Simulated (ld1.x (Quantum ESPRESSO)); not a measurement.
Pseudopotential generation for Es (Z = 99): RRKJ, Wu–Cohen, scalar-relativistic.

The input file (ld1.x (Quantum ESPRESSO) 7.5):

```
&input
   title='Es', zed=99., rel=1, dft='WC', iswitch=3,
   config='[Rn] 5f11 6d0 7s1 7p1',
   nld=4, rlderiv=4.00, eminld=-6.0, emaxld=5.0, deld=0.02
 /
 &inputp
   pseudotype=2, tm=.false., rho0=0.001, lloc=0,
   nlcc=.true., new_core_ps=.true., rcore=0.45,
   file_pseudopw='Es.UPF', file_wfcaegen='ae.wfc', file_wfcncgen='nc.wfc', file_beta='beta', file_chi='chi'
 /
4
6P  2  1   6.00   0.00  1.90  1.90  0.0
6D  3  2   0.00   0.00  3.70  3.70  0.0
5F  4  3  11.00   0.00  0.85  0.85  0.0
6S  1  0   2.00   0.00  1.20  1.20  0.0
 &test
   configts(1)='5f11 6s2 6p6 6d0 7s1 7p1'
 /
```

Command:

```bash
ld1.x < Es.in > Es.out
```

The program printed (shortened: banner, matrices, multipoles, cross overlaps and the repeated all-electron block are left out):

```
Program LD1 v.7.5
     --------------------------- All-electron run ----------------------------

     Es
     scalar relativistic calculation

     atomic number is 99.00
     dft =WC   lsd =0 sic =0 latt =0  beta=0.20 tr2=1.0E-14
     Exchange-correlation= WC
                           (   1   4  11   4   0   0   0)
     mesh =1297 r(mesh) =  99.97100 a.u. xmin = -7.00 dx = 0.01250
     1 Ry =  13.60569312 eV, c = 137.03599908

     n l     nl                  e(Ry)          e(Ha)          e(eV)
     1 0     1S 1( 2.00)    -10243.2986     -5121.6493   -139367.1767
     2 0     2S 1( 2.00)     -1971.1432      -985.5716    -26818.7693
     2 1     2P 1( 6.00)     -1587.8365      -793.9183    -21603.6167
     3 0     3S 1( 2.00)      -509.0926      -254.5463     -6926.5571
     3 1     3P 1( 6.00)      -404.6188      -202.3094     -5505.1189
     4 0     4S 1( 2.00)      -135.1210       -67.5605     -1838.4149
     4 1     4P 1( 6.00)      -101.1508       -50.5754     -1376.2266
     3 2     3D 1(10.00)      -324.8760      -162.4380     -4420.1634
     5 0     5S 1( 2.00)       -30.9873       -15.4936      -421.6035
     5 1     5P 1( 6.00)       -20.1376       -10.0688      -273.9865
     4 2     4D 1(10.00)       -70.7837       -35.3919      -963.0617
     6 0     6S 1( 2.00)        -4.4207        -2.2103       -60.1466
     5 2     5D 1(10.00)        -9.7994        -4.8997      -133.3283
     4 3     4F 1(14.00)       -39.8734       -19.9367      -542.5058
     6 1     6P 1( 6.00)        -1.9469        -0.9734       -26.4886
     5 3     5F 1(11.00)        -0.4724        -0.2362        -6.4268
     6 2     6D 1( 0.00)        -0.1400        -0.0700        -1.9047
     7 0     7S 1( 1.00)        -0.3777        -0.1889        -5.1393
     7 1     7P 1( 1.00)        -0.1204        -0.0602        -1.6384

     final scf error:  1.4E-15 reached in  35 iterations

     Etot =  -67657.843459 Ry,  -33828.921730 Ha, -920531.855469 eV

     Ekin =   82654.644117 Ry,   41327.322058 Ha, 1124573.723043 eV
     Encl = -174129.621124 Ry,  -87064.810562 Ha,-2369154.188642 eV
     Eh   =   24894.143288 Ry,   12447.071644 Ha,  338702.074139 eV
     Exc  =   -1077.009740 Ry,    -538.504870 Ha,  -14653.464009 eV

     normalization and overlap integrals

     s(1S/1S) =  1.000000  <r> =   0.0122  <r2> =    0.0002  r(max) =   0.0070
     s(2S/2S) =  1.000000  <r> =   0.0510  <r2> =    0.0031  r(max) =   0.0431
     s(2P/2P) =  1.000000  <r> =   0.0487  <r2> =    0.0029  r(max) =   0.0375
     s(3S/3S) =  1.000000  <r> =   0.1320  <r2> =    0.0200  r(max) =   0.1215
     s(3P/3P) =  1.000000  <r> =   0.1382  <r2> =    0.0222  r(max) =   0.1262
     s(4S/4S) =  1.000000  <r> =   0.2838  <r2> =    0.0908  r(max) =   0.2705
     s(4P/4P) =  1.000000  <r> =   0.3093  <r2> =    0.1086  r(max) =   0.2952
     s(3D/3D) =  1.000000  <r> =   0.1262  <r2> =    0.0186  r(max) =   0.1046
     s(5S/5S) =  1.000000  <r> =   0.5771  <r2> =    0.3722  r(max) =   0.5515
     s(5P/5P) =  1.000000  <r> =   0.6549  <r2> =    0.4813  r(max) =   0.6172
     s(4D/4D) =  1.000000  <r> =   0.3197  <r2> =    0.1175  r(max) =   0.2952
     s(6S/6S) =  1.000000  <r> =   1.2753  <r2> =    1.8196  r(max) =   1.1675
     s(5D/5D) =  1.000000  <r> =   0.7579  <r2> =    0.6524  r(max) =   0.6907
     s(4F/4F) =  1.000000  <r> =   0.3101  <r2> =    0.1117  r(max) =   0.2541
     s(6P/6P) =  1.000000  <r> =   1.6300  <r2> =    3.0031  r(max) =   1.4260
     s(5F/5F) =  1.000000  <r> =   1.1559  <r2> =    1.6787  r(max) =   0.8436
     s(6D/6D) =  1.000000  <r> =   3.4906  <r2> =   15.2463  r(max) =   2.2930
     s(7S/7S) =  1.000000  <r> =   3.7711  <r2> =   16.1770  r(max) =   3.1342
     s(7P/7P) =  1.000000  <r> =   5.8233  <r2> =   38.8130  r(max) =   4.9154

     ------------------------ End of All-electron run ------------------------

     --------------------- Generating NC pseudopotential ---------------------

      Generating local pot.: lloc=0, matching radius rcloc =   1.2000

      Computing core charge for nlcc:

       r > 0.45 : true rho core
      Core charge pseudized with two Bessel functions
      Integrated core pseudo-charge :  55.93

      Wfc   6P  rcut= 1.877  Estimated cut-off energy=       50.87 Ry
      This function has    0 nodes for 0 < r <    1.877

      Wfc   6D  rcut= 3.687  Estimated cut-off energy=       17.13 Ry
      This function has    0 nodes for 0 < r <    3.687

      Wfc   5F  rcut= 0.844  Estimated cut-off energy=      408.93 Ry
      This function has    0 nodes for 0 < r <    0.844

     ------------------- End of pseudopotential generation -------------------

     Computing logarithmic derivative in   3.99942
     Computing logarithmic derivative in   3.99942
     Computing the partial wave expansion
       no projector for channel:   0
     R is outside the sphere for l=    1 j= 0.00
     R is outside the sphere for l=    2 j= 0.00
     R is outside the sphere for l=    3 j= 0.00

     ---------------------- Testing the pseudopotential ----------------------

     Es
     scalar relativistic calculation

     atomic number is 99.00   valence charge is 21.00
     dft =WC   lsd =0 sic =0 latt =0  beta=0.20 tr2=1.0E-14
     mesh =1297 r(mesh) =  99.97100 xmin = -7.00 dx = 0.01250

     n l     nl             e AE (Ry)        e PS (Ry)    De AE-PS (Ry)
     4 3     5F   1(11.00)       -0.47236       -0.47233       -0.00002
     1 0     6S   1( 2.00)       -4.42069       -4.42076        0.00007
     2 1     6P   1( 6.00)       -1.94688       -1.94688        0.00000
     3 2     6D   1( 0.00)       -0.13999       -0.13999        0.00000
     2 0     7S   1( 1.00)       -0.37773       -0.38301        0.00528  !
     3 1     7P   1( 1.00)       -0.12042       -0.12089        0.00047

     eps = 9.3E-15  iter = 13

     Etot =  -67657.843459 Ry,  -33828.921730 Ha, -920531.855469 eV
     Etotps =  -615.729159 Ry,    -307.864579 Ha,   -8377.421978 eV

     Ekin =     212.933384 Ry,     106.466692 Ha,    2897.106280 eV
     Encl =    -581.631244 Ry,    -290.815622 Ha,   -7913.496218 eV
     Ehrt =     266.471358 Ry,     133.235679 Ha,    3625.527524 eV
     Ecxc =    -367.964178 Ry,    -183.982089 Ha,   -5006.407692 eV
     (Ecc =    -328.227501 Ry,    -164.113750 Ha,   -4465.762650 eV)
     Epseu=    -145.538478 Ry,     -72.769239 Ha,   -1980.151872 eV

     ---------------------- End of pseudopotential test ----------------------
```

ld1.x takes every shell without a wave as core, so the model core holds the 7p, 7s electrons as well and exchange and correlation see them twice. This cancels in the reference configuration, but the file is broken for other ones, and its errors say nothing about a proper core correction.

Generation and configuration tests took about 3.8 s on one core of a shared server CPU.
